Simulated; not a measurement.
Reactions of C$_{2}$H$_{5}$ClInN, SMILES `C[C](=N)[InH][Cl]`.

Calculated with an electronic-structure code (gas phase, PBE0-D4/def2-TZVP geometries, no zero-point term in ΔE). CBS: MP2 limit from def2 TZ/QZ plus the TZ coupled-cluster correction, frozen cores. This one scheme is used for every species, atoms too. DFT in def2-TZVPP. No spin–orbit coupling; open shells (•) take unrestricted orbitals. Spin–orbit coupling would lower the free atoms: a little for C, Cl; strongly for In. def2 core potentials past Kr. Bonds to In, Se are less sure, by a few kJ/mol each and by 10 to 20 or more in all where they break to atoms, as the def2 sets lack core-valence functions. Scalar relativity is left out up to krypton. One conformer a species, not always the lowest.

| reaction | MP2/CBS(def2) (kJ/mol) | CCSD/CBS(def2) (kJ/mol) | PBE0-D4 (kJ/mol) | CCSD(T)/CBS(def2) (kJ/mol) |
| --- | --- | --- | --- | --- |
| `C[C](=N)[InH][Cl]` + H₂Se → `[Cl][InH][SeH]` + `CC=N` | -130 | -133 | -129 | -128 |
| `C[C](=N)[InH][Cl]` + `C[SeH]` → `C[Se][InH][Cl]` + `CC=N` | -132 | -133 | -129 | -130 |
| `C[C](=N)[InH][Cl]` + ethylmethylamine → `CC[N](C)[InH][Cl]` + `CC=N` | -36 | -34 | -21 | -34 |
| `C[C](=N)[InH][Cl]` + HCl → `CC(=N)Cl` + `[Cl][InH2]` | 16 | 13 | 2 | 15 |
| `C[C](=N)[InH][Cl]` + CH₃OH → `C[O][InH][Cl]` + `CC=N` | -44 | -48 | -38 | -46 |
| `C[C](=N)[InH][Cl]` + NH₃ → `[NH2][InH][Cl]` + `CC=N` | -28 | -34 | -24 | -29 |
| `C[C](=N)[InH][Cl]` + `OBS` → `CC(=N)SBO` + `[Cl][InH2]` | 14 | 14 | 4 | 14 |
| `C[C](=N)[InH][Cl]` + H₂O → `[OH][InH][Cl]` + `CC=N` | -43 | -50 | -42 | -46 |
| `C[C](=N)[InH][Cl]` → 2 C• + Cl• + 5 H• + In• + N• | 3494 | 3377 | 3458 | 3444 |

Largest T1 diagnostic: 0.016, for `C[O][InH][Cl]`.

Wall-clock times of runs on species here (2 to 15 atoms): PBE0-D4/def2-TZVPP single point (19 runs), 0.2 to 12 s each on 2 to 4 threads, plus one NVIDIA H100 GPU for one of the runs; PBE0-D4/def2-TZVP vibrational analysis (17 runs), 0.8 s to 2.7 min each on 2 to 4 threads. They ran on various AMD EPYC, Arm Neoverse and Intel Xeon processors (where recorded). Some hosts and some GPUs were shared with other jobs. The program was a development build.
